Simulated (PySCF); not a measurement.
## Polarisability and C₆ of Fm⁸⁶⁺ (fermium, charge +86)

[Ne] 3s2 3p2, high-spin 3P determinant. Calculation: PySCF 2.14, in an even-tempered Gaussian basis (16 s from 33 bohr⁻², ratio 2.5; 10 p from 43 bohr⁻², ratio 2.5; 4 d from 160 bohr⁻², ratio 2.7; 4 f from 240 bohr⁻², ratio 2.7); no relativity, point nucleus. Coupled (time-dependent) response in atomic units; α is the mean over directions.

| method | mean α (bohr³) | α xx, yy, zz | C₆ (like pair) | S(−4) |
| --- | --- | --- | --- | --- |
| UHF | 0.002064 | 0.002611, 0.001791, 0.001791 | 2.975e-05 | 3.159e-05 |
| PBE0 | 0.001987 | 0.002560, 0.001700, 0.001700 | 2.787e-05 | 2.959e-05 |

S(−4) is the Cauchy moment in α(ω) = α(0) + S(−4) ω² + …

Spin-orbit coupling is absent.

α(iu) at PBE0:

| u (hartree) | α(iu) (bohr³) |
| --- | --- |
| 0 | 0.001986 |
| 0.900 | 0.001963 |
| 1.80 | 0.001895 |
| 3.60 | 0.001671 |
| 5.40 | 0.001405 |
| 7.20 | 0.001160 |
| 9.00 | 0.0009581 |
| 13.5 | 0.0006276 |
| 18.0 | 0.0004501 |
| 27.0 | 0.0002810 |
| 45.0 | 0.0001585 |

A single London oscillator, α(iu) = α/(1 + u²/ω²), gives C₆ = (3/4) ω α². Matching the computed C₆ needs ω = 4 × 2.787e-05 / (3 × 0.001987²) = 9.41 hartree.

For an ion, C₆ is the dispersion term alone; charge-induced terms of lower order in 1/R come first.

The components differ because the open shell of this determinant is not spherical; for a pure term their mean is the scalar polarisability.

A non-relativistic calculation at this Z misses sizeable relativistic shifts. Spin-orbit coupling is strong in this species (close to jj coupling), so the high-spin LS determinant is a model state, not a physical level.
